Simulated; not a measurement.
Saddle point of C2H8GaN, singlet (C₂H₈GaN ([CH3][NH][GaH][CH3]) → CH₄GaN ([CH3][N][GaH]) + CH₄; bonds formed: C2–H5; bonds broken: Ga1–C2, N3–H5), PBE0-D4/def2-TZVP structure:

```
12
angstrom
Ga 0.6169 -0.2581 1.1332
C 1.0522 1.6275 -0.0317
N -0.4983 -0.5586 -0.1867
C -1.4367 -1.5702 -0.5755
H 0.1796 0.6918 -0.3972
H 1.4748 -0.3169 2.4211
H 2.1304 1.4629 -0.1122
H 0.8432 2.3153 0.7928
H 0.7670 2.1649 -0.9436
H -1.1855 -1.9806 -1.5631
H -2.4519 -1.1579 -0.6540
H -1.4918 -2.4201 0.1168
```

Energies are electronic, without zero-point energy. Barriers and step energies count from the start structure reached by relaxing down the imaginary mode; all methods use the PBE0-D4 structures, on which another method's saddle can fall below an end. Basis: def2-TZVPP, with def2-QZVPP for the basis limit; cores frozen in the correlated methods. Filled d shells of the heavier atoms are correlated. The def2 sets are not built for correlating such inner shells, so the correlated values are less sure here. B3LYP uses VWN-RPA correlation. Extrapolation: Hartree–Fock as exp(−7.88 √X), correlation as X^−2.97.

| method | barrier (eV) | step energy (eV) |
| --- | --- | --- |
| SPW92 | 2.767 | 2.241 |
| PBE-D4 | 2.886 | 1.991 |
| BLYP-D4 | 2.978 | 1.833 |
| r2SCAN-D4 | 3.099 | 2.152 |
| B97M-V | 3.231 | 2.117 |
| PBE0-D4 | 3.217 | 2.294 |
| B3LYP-D4 | ? | 2.099 |
| r2SCAN0-D4 | ? | 2.381 |
| BHLYP-D4 | 3.621 | 2.426 |
| CAM-B3LYP-D4 | 3.418 | 2.291 |
| wB97X-V | 3.468 | 2.396 |
| wB97M-V | 3.391 | 2.339 |
| B2PLYP | 3.249 | 2.029 |
| PBE-QIDH | ? | 2.344 |
| RPA on PBE | 3.268 | 2.071 |
| HF | 4.173 | 2.627 |
| MP2 | 3.201 | 2.068 |
| CCSD | 3.509 | 2.303 |
| CCSD(T) | 3.321 | 2.164 |

(1) Fill in the withheld barriers. (An estimate is asked for; the value comes from the calculation.)

No T1 diagnostic of these runs exceeds 0.022. The restricted Hartree–Fock reference is unstable towards an unrestricted one at one or more of these structures. The end structure is not quite a true minimum (one mode of 72i cm⁻¹).

## Answers

(1) Computed: PBE-QIDH 3.355; r2SCAN0-D4 3.340; B3LYP-D4 3.245 eV. Each is the energy of the saddle less that of the start structure, by the same method.

For comparison, the barrier by CCSD(T) at an estimated basis limit (MP2 extrapolated from triple and quadruple zeta, plus CCSD(T) − MP2 in triple zeta) is 3.336 eV.

Labels in which every atom is bracketed show which atoms are joined, not bond orders.

For scale, one of the runs: CCSD(T)/def2-TZVPP, 253 basis functions, launched by `dft run in.yaml --threads 8 --pin off --events-out ev --progress --plain --max-ram 19148MiB`. The run took 29 s on 8 CPU threads of an AMD EPYC 9R45 (shared host), with 5.7 GiB of host memory at its peak.
